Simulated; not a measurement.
The gradient vanishes at this geometry of I2Zn, reached from a start meant as ZnI2 (point group C∞v).

```xyz
3

Zn     0.2264    -2.1428     1.7080
I     -0.2265     2.1564    -1.7189
I      0.0001    -0.0135     0.0108
```
Charge 0, spin multiplicity 1.

Question: Minimum or saddle, according to PBE0/def2-TZVP with def2 ECPs, restricted?

Answer: Minimum. Vibrational wavenumbers (cm⁻¹): 48, 48, 114, 165. Another start of this set ends 58.1 kcal/mol lower at this level (the intended structure, SMILES [I][Zn][I]; D∞h).
